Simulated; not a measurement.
One change: `N[BH][Al]1[CH2][O]1` becomes `[NH2][Al]1[CH2][O]1`.

PBE0-D4/def2-TZVP geometries, multiplicity 1. Each molecule was computed in one conformer, which needn't be the lowest.

```json
{"property": "size of the dipole moment (B3LYP/def2-TZVPP) / D", "`N[BH][Al]1[CH2][O]1`": "4.64"}
{"property": "HOMO–LUMO gap (PBE/def2-TZVPP) / eV", "`N[BH][Al]1[CH2][O]1`": "2.53"}
{"property": "HOMO–LUMO gap (PBE0/def2-TZVPP) / eV", "`N[BH][Al]1[CH2][O]1`": "4.47"}
{"property": "HOMO–LUMO gap (B3LYP/def2-TZVPP) / eV", "`N[BH][Al]1[CH2][O]1`": "4.10"}
{"property": "HOMO energy (B3LYP/def2-TZVPP) / eV", "`N[BH][Al]1[CH2][O]1`": "-5.70"}
{"property": "HOMO energy (ωB97M-V/def2-TZVPP) / eV", "`N[BH][Al]1[CH2][O]1`": "-8.07"}
```

What does the change do to each property? (An estimate is asked.)

Computed: 
```csv
property,`[NH2][Al]1[CH2][O]1`,shift
size of the dipole moment (B3LYP/def2-TZVPP) / D,3.63,-1.01
HOMO–LUMO gap (PBE/def2-TZVPP) / eV,3.33,0.80
HOMO–LUMO gap (PBE0/def2-TZVPP) / eV,5.40,0.93
HOMO–LUMO gap (B3LYP/def2-TZVPP) / eV,4.92,0.82
HOMO energy (B3LYP/def2-TZVPP) / eV,-6.11,-0.41
HOMO energy (ωB97M-V/def2-TZVPP) / eV,-8.56,-0.49
```

With PBE0 the HOMO falls by 0.41 eV and the LUMO rises by 0.52 eV, so the gap widens by about 0.93 eV. PBE moves the HOMO by -0.31 eV and ωB97M-V by -0.49 eV. The zero-point energy changes by -39.6 kJ/mol with -6 modes. Dipoles are sizes alone; their direction can turn.

B3LYP here is the variant with VWN-RPA as its local correlation; programs differ in this.

Positive LUMOs are unbound, so they and the gaps depend on the basis.

Wall-clock times of runs on species here (8 to 10 atoms): PBE0-D4/def2-TZVPP single point (2 runs), 2.9 to 4.6 s each; B97M-V/def2-TZVPP single point (2 runs), 9.5 to 16 s each; wB97M-V/def2-TZVPP single point (2 runs), 11 to 19 s each; PBE0-D4/def2-TZVP relaxation (2 runs), 30 s to 1.8 min each; PBE0-D4/def2-TZVP vibrational analysis (2 runs), 96 s to 3.8 min each. They ran on 2 threads of Arm Neoverse V1. The hosts were shared with other jobs. The program was a development build.
